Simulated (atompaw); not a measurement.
**Building the PAW (atompaw) potential for Cs (Z = 55) (LDA (PW92), scalar-relativistic).**

atompaw 4.2.0.5 was run on this input:

```
Cs 55
LDA-PW scalarrelativistic loggrid 2001 logderivrange -4 5 226
6 6 5 0 0 0
6 0 0.5
6 1 0
5 2 0
0 0 0
c
c
c
c
v
v
c
c
c
v
v
c
c
v
2
3.00 2.40 2.15 2.05
n
n
y
0.35
n
custom rrkj gramschmidtortho sinc
3 0 vpsmatchnc
2.95
3.00
2.70
3.00
3.00
3.00
PWSCFOUT
UPFDX 0.0125d0 UPFXMIN -7.d0 UPFZMESH 55.d0
END
```

Command:

```bash
atompaw < Cs.input > Cs.log
```

Output (summary file):

```
[... start of the log left out ...]
   Valence                  :     -403.27020482797394

 PAW parameters:
       lmax =            2
         rc =    3.0045429817457108
        irc =         1511
   rc_shape =    2.4087117845237067
    rc_vloc =    2.1639245852575391
    rc_core =    2.0510236093074479
   Vloc: VPS match (norm-conservation) with l= 3;e=   0.0000E+00
   Projector type: RRKJ pseudization + Gram-Schmidt ortho.
   Sinc^2 compensation charge shape zeroed at   2.4087E+00

 Number of basis functions     6
 No.   n  nodes  l      Energy         Cp coeff         Occ
  1    5    4    0   -0.2159466E+01  0.1000000E+01  0.2000000E+01
  2    6    5    0   -0.2945139E+00 -0.2161956E-01  0.5000000E+00
  3    5    3    1   -0.1180900E+01  0.1000000E+01  0.6000000E+01
  4    6    4    1   -0.1622439E+00 -0.4719767E-01  0.0000000E+00
  5    5    2    2   -0.1752140E+00  0.1000000E+01  0.0000000E+00
  6  999    3    2    0.3500000E+00  0.1160317E-01  0.0000000E+00

 Eigenvalues of overlap operator (in the basis of projectors):
    1       -4.55892394E+00
    2       -5.37327178E-01
    3        8.52108912E-02
    4        5.05790335E+00
    5        8.34711725E+00
    6        7.62239760E+01

The overlap operator has at least one negative eigenvalue!
It might be not positive definite...
Program is stopping.
This probably means that your projectors are too similar
or that your PAW basis is incomplete.
Advice: try to change your input parameters (f.i. : reference energies).
```

The run stopped because the overlap operator built from these waves and projectors is not positive definite.

The run took about 6.1 s on one core of a shared server CPU.
